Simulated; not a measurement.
Reactions of C2H5ClGe, SMILES `C=[CH][GeH2][Cl]`.

Isolated molecules relaxed with PBE0-D4/def2-TZVP; ΔE leaves out vibrations. CBS: MP2 limit from def2 TZ/QZ plus the TZ coupled-cluster correction, frozen cores. This one scheme is used for every species, atoms too. Functionals use def2-TZVPP. Open shells (•) are unrestricted, without spin–orbit coupling. Spin–orbit coupling would lower the free atoms: a little for Cl. Bonds to Ge are less sure, by a few kJ/mol each and by 10 to 20 or more in all where they break to atoms, as the def2 sets lack core-valence functions. Scalar relativity is left out up to krypton. One conformer a species, not always the lowest.

```csv
reaction,CCSD/CBS(def2) (eV),ωB97M-V (eV),HF/CBS(def2) (eV),ωB97X-V (eV)
`C=[CH][GeH2][Cl]` + H• → `C=[CH][GeH][Cl]`• + H₂,-0.90,-0.96,-0.70,-0.85
`C=[CH][GeH2][Cl]` + `BN` → `BNC=C` + `[Cl][GeH3]`,0.36,0.31,0.22,0.28
`C=[CH][GeH2][Cl]` + `O[SiH3]` → `[SiH3][O][GeH2][Cl]` + `C=C`,-0.57,-0.56,-0.78,-0.59
`C=[CH][GeH2][Cl]` → `C=[CH][GeH][Cl]`• + H•,3.87,3.75,2.94,3.82
`C=[CH][GeH2][Cl]` + Cl• → `C=[CH][GeH][Cl]`• + HCl,-0.74,-0.90,-0.40,-0.78
`C=[CH][GeH2][Cl]` + `C=C` → `C=[CH][GeH2][CH]=C` + HCl,0.97,1.00,1.20,1.00
`C=[CH][GeH2][Cl]` + H₂ → `C=[CH][GeH3]` + HCl,0.57,0.62,0.54,0.62
`C=[CH][GeH2][Cl]` + SiH₄ → `C=[CH][GeH2][SiH3]` + HCl,0.65,0.70,0.91,0.69
`C=[CH][GeH2][Cl]` + H₂O → `C=[CH][GeH2][OH]` + HCl,0.56,0.55,0.54,0.53
`C=[CH][GeH2][Cl]` + HCl → `[Cl][GeH2][Cl]` + `C=C`,-0.78,-0.83,-1.00,-0.83
```

Problem. Give the CCSD(T)/CBS values in the same order. (Best estimate.)

Solution. Computed: -0.90, 0.36, -0.55, 3.88, -0.79, 0.94, 0.61, 0.63, 0.56, -0.76 eV.

Largest T1 diagnostic: 0.022, for `C=[CH][GeH][Cl]`•.

Wall times of runs on species here (2 to 13 atoms): PBE0-D4/def2-TZVPP single point (17 runs), 0.05 to 5.5 s each; wB97X-V/def2-TZVPP single point (17 runs), 0.15 to 15 s each; PBE0-D4/def2-TZVP relaxation (17 runs), 0.15 s to 2.2 min each; PBE0-D4/def2-TZVP vibrational analysis (14 runs), 0.15 s to 2.1 min each. They ran on 2 to 4 threads of various AMD EPYC, Arm Neoverse and Intel Xeon processors (where recorded). Some hosts were shared with other jobs. The program was a development build.
